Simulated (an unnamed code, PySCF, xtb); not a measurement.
Energy difference 2 R1 → P1, each structure at its B3LYP-D3(BJ)/def2-SVP stationary point, reached from a drawn start (curvature not checked).
P1: C16H16O2 (SMILES c1ccc(OC2CCC2Oc2ccccc2)cc1), charge 0, multiplicity 1.
R1: C8H8O (SMILES C=COc1ccccc1), charge 0, multiplicity 1.

```csv
level,reaction energy (kcal/mol)
GFN1-xTB,-42.97
GFN2-xTB,-44.19
HF/cc-pVDZ,-19.43
HF/cc-pVTZ,-15.50
PBE/def2-TZVPP,-20.84
PBE-D3(BJ)/def2-TZVPP,-25.16
PBE-D4/def2-TZVPP,-25.58
r2SCAN/def2-TZVPP,-23.69
r2SCAN-D3(BJ)/def2-TZVPP,-25.57
B3LYP/def2-TZVPP,-13.32
B3LYP-D4/def2-TZVPP,-20.35
PBE0/def2-TZVPP,-26.71
PBE0-D3(BJ)/def2-TZVPP,-30.72
PBE0-D4/def2-TZVPP,-31.00
wB97X-V/def2-TZVPP,-31.53
wB97M-V/def2-TZVPP,-27.76
MP2/cc-pVDZ,-32.53
MP2/cc-pVTZ,-30.74
SCS-MP2/cc-pVDZ,-28.80
SCS-MP2/cc-pVTZ,-26.52
```

P less R. No zero-point or thermal terms. One arrangement of each flexible species, with no search for the lowest.

Correlated levels freeze the cores.

Programs: unnamed code (Gaussian orbitals); PySCF for the D3/D4 terms; xtb for the GFN methods. Each number belongs to the level named beside it.

The unnamed code is a quantum-chemistry and plane-wave program.
